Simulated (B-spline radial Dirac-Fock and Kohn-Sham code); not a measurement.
# Satellites and hypersatellites of the K lines of Pu⁷⁺

System: the Pu⁷⁺ ion, configuration [Xe] 4f14 5d10 5f3 6s2 6p4.

Input of the calculation (task.json; shells as n, l, electrons):

```json
{"items": [{
  "Z": 94,
  "q": 7,
  "cfg": [[1, 0, 2], [2, 0, 2], [2, 1, 6], [3, 0, 2], [3, 1, 6], [3, 2, 10], [4, 0, 2], [4, 1, 6], [4, 2, 10], [4, 3, 14], [5, 0, 2], [5, 1, 6], [5, 2, 10], [5, 3, 3], [6, 0, 2], [6, 1, 4]],
  "A": 244,
  "rrms": 5.8948,
  "do": ["binding", "quiet", "double"]
}]}
```

Command: `python xray_run.py task.json out`

Method: ΔSCF Dirac-Fock with Breit, self-energy and vacuum polarisation, finite nucleus, configuration average. Computed with a radial atomic solver. Each two-hole energy is an average over J within one jj subconfiguration, not an observable level; in light atoms, where LS coupling holds, the j-resolved values are not observed lines, and for a K spectator the Kα1 hypersatellite is nearly forbidden. Correlation energy is missing from these numbers.

Lines without a spectator: Kα2 (K-L2) 99514.4 eV, Kα1 (K-L3) 103724.7 eV, Kβ3 (K-M2) 116222.6 eV, Kβ1 (K-M3) 117206.5 eV. Shifts in eV with one spectator hole (a dash: not computed, or left out as unreliable):

```
spectator hole      Kα2      Kα1      Kβ3      Kβ1
        K (1s)  +1457.1  +1649.5  +1912.0  +1958.5
    L2 (2p1/2)   +208.4   +305.6        –   +520.8
    L3 (2p3/2)   +113.3   +140.8   +315.7        –
    M2 (3p1/2)        –    +53.1    +88.7   +106.7
    M3 (3p3/2)   +19.43        –    +60.2    +63.9
    M4 (3d3/2)    +5.42    +3.21        –        –
    M5 (3d5/2)    -1.06    +4.89        –        –
```
